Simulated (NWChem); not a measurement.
Species: AlH$_{5}$SO$_{2}$; SMILES of its parts S.[OH][AlH][OH]

```xyz
9

Al     0.0003    -0.7155     0.3361
H      0.0219    -0.5481     1.9141
O      1.2791    -1.4803    -0.5139
H      2.1335    -1.6846    -0.1323
O     -1.5258    -0.7497    -0.4902
H     -1.7435    -1.4516    -1.1070
S      0.0885     1.8221    -0.3315
H     -1.0280     1.3308    -0.9335
H     -0.5973     2.2170     0.7642
```
Atoms are numbered in this order, from 1.

Program: NWChem. Pople sets run with spherical d functions. Coordinates come from a PBE0/def2-SVP optimisation. GIAO values for the isolated, static molecule; σ is the absolute isotropic shielding, δ = σ(reference) − σ with the isolated reference molecule computed at the same levels (1H: tetramethylsilane, 17O: water).

For level B3LYP/6-311G**:

```
Quantity     Value
-----------  -----
σ Al1 (ppm)  456.3
δ H2 (ppm)    4.38
δ O3 (ppm)    47.1
δ H4 (ppm)    1.07
δ O5 (ppm)    47.2
δ H6 (ppm)    0.82
σ S7 (ppm)   620.1
```

Question: How do the values read with level BHandHLYP/pcSseg-1 instead?

Answer: The σ Al1 (ppm) is 468.7. The δ H2 (ppm) is 3.95 and the δ O3 (ppm) is 30.2. The δ H4 (ppm) comes out as 1.26 and the δ O5 (ppm) comes out as 34.1. The δ H6 (ppm) comes out as 1.17 and the σ S7 (ppm) is 640.2.
